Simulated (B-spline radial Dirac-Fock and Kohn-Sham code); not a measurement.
# Electron momentum distribution of Hs³⁹⁺: Compton profiles

System: the Hs³⁹⁺ ion, configuration 1s2 2s2 2p6 3s2 3p6 3d10 4s2 4p6 4d10 4f14 5s2 5p6 5d1 (predicted ground configuration).

Input of the calculation (task.json; shells as n, l, electrons):

```json
{"items": [{
  "Z": 108,
  "q": 39,
  "cfg": [[1, 0, 2], [2, 0, 2], [2, 1, 6], [3, 0, 2], [3, 1, 6], [3, 2, 10], [4, 0, 2], [4, 1, 6], [4, 2, 10], [4, 3, 14], [5, 0, 2], [5, 1, 6], [5, 2, 1]],
  "A": 269,
  "rrms": 5.9666,
  "do": ["scatter"],
  "s": [0.0, 0.05, 0.1, 0.15, 0.2, 0.25, 0.3, 0.35, 0.4, 0.45, 0.5, 0.6, 0.7, 0.8, 0.9, 1.0, 1.1, 1.2, 1.4, 1.6, 1.8, 2.0, 2.5, 3.0, 3.5, 4.0, 5.0, 6.0],
  "pz": [0, 0.1, 0.14, 0.2, 0.28, 0.39, 0.55, 0.78, 1.1, 1.5, 2.2, 3.1, 4.3, 6.1, 8.6, 12.0, 17.0, 24.0, 34.0, 47.0, 67.0],
  "hv_scatter": [2000, 5000, 8047.8, 20000, 50000, 100000, 200000, 1000000]
}]}
```

Command: `python xray_run.py task.json out`

The computed values come from a radial atomic solver: the impulse approximation on relativistic Hartree-Fock (Dirac-Fock) wave functions, averaged over the configuration. pz is in atomic units of momentum; subshell profiles are per electron, for a selection of subshells; open shells are spread over both j values by their weights.

```
  pz  J total   J 3d3/2   J 4d3/2   J 5p3/2   J 5d5/2
   0    3.069    0.0197    0.0447     0.108    0.0854
0.39    3.061    0.0197    0.0447     0.108    0.0854
0.55    3.054    0.0197    0.0447     0.108    0.0854
0.78    3.038    0.0197    0.0447     0.107    0.0854
 1.1    3.008    0.0197    0.0447     0.107    0.0854
 1.5    2.953    0.0197    0.0447     0.104    0.0852
 2.2    2.815    0.0197    0.0447    0.0944    0.0839
 3.1    2.577    0.0197    0.0446    0.0719    0.0775
 4.3    2.237    0.0197    0.0438    0.0379    0.0577
 6.1    1.854    0.0197    0.0400    0.0144    0.0228
 8.6    1.456    0.0194    0.0289    0.0122   0.00762
  12   0.9561    0.0185    0.0125   0.00409   0.00612
  17   0.5357    0.0153   0.00286   0.00163   0.00136
  24   0.2732   0.00939   0.00206  0.000797  0.000643
  34   0.1239   0.00352   0.00120  0.000135  0.000385
  47  0.05512  0.000863  0.000333  0.000111  9.77e-05
  67  0.02130  0.000114  4.49e-05  4.68e-05  1.11e-05
```

J(0) = 3.069. The 5p3/2 subshell gives the largest part, 14 %.

Mean momentum ⟨p⟩ by subshell (a.u.): 1s1/2 159, 2s1/2 56.1, 2p1/2 71.7, 2p3/2 50.1, 3s1/2 26.6, 3p1/2 31.6, 3p3/2 25.2, 3d3/2 30.2, 3d5/2 28.6, 4s1/2 14.5, 4p1/2 16.3, 4p3/2 13.8, 4d3/2 15.7, 4d5/2 15.0, 4f5/2 16.8, 4f7/2 16.5, 5s1/2 8.51, 5p1/2 9.28, 5p3/2 8.26, 5d3/2 8.99, 5d5/2 8.75.
